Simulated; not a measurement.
```yaml
crystal:
  periodic: [false, false, false]
  atoms:
    - {symbol: In, position_ang: [0.072859, -0.086346, -2.436354]}
    - {symbol: N, position_ang: [0.007828, -0.194058, -0.161938]}
    - {symbol: C, position_ang: [0.003098, -1.165799, 0.768497]}
    - {symbol: C, position_ang: [-0.045842, -0.592488, 2.055182]}
    - {symbol: C, position_ang: [-0.070205, 0.788520, 1.834984]}
    - {symbol: N, position_ang: [-0.036585, 0.976224, 0.496611]}
    - {symbol: H, position_ang: [0.034755, -2.218735, 0.465904]}
    - {symbol: H, position_ang: [-0.061562, -1.110670, 3.018773]}
    - {symbol: H, position_ang: [-0.108537, 1.636051, 2.527853]}
    - {symbol: H, position_ang: [-0.040424, 1.835396, -0.088018]}
    - {symbol: Cl, position_ang: [2.149088, -1.042459, -3.025713]}
    - {symbol: Cl, position_ang: [0.004887, 2.328095, -2.309830]}
    - {symbol: Cl, position_ang: [-1.909348, -1.153722, -3.145970]}
basis:
  gaussian: {orbitals: def2-TZVPD}
total_charge: -1
magnetization: {spin_polarized: true, initial_magnetization: 1}
hamiltonian: {xc: pbe0, dispersion: d4}
scf: {omitted_lower_state_checks: [starts]}
output: {orbitals: {seedname: orbitals}}
```

```sh
$ dft run in.yaml --threads 4 --pin off --events-out ev --progress --plain --max-ram 4787MiB
```

Question: Does this run fit into the memory that it is given?

Answer: No. It has 415 basis functions, and the program plans for 6 GiB where 5 GiB are given.

Time and hardware: the PBE0-D4/def2-TZVPD single point behind this (13 atoms in its input) lasted 16 s of wall time on 4 threads of Intel Xeon at 2.5 GHz. The host was shared with other jobs. The program was a development build.
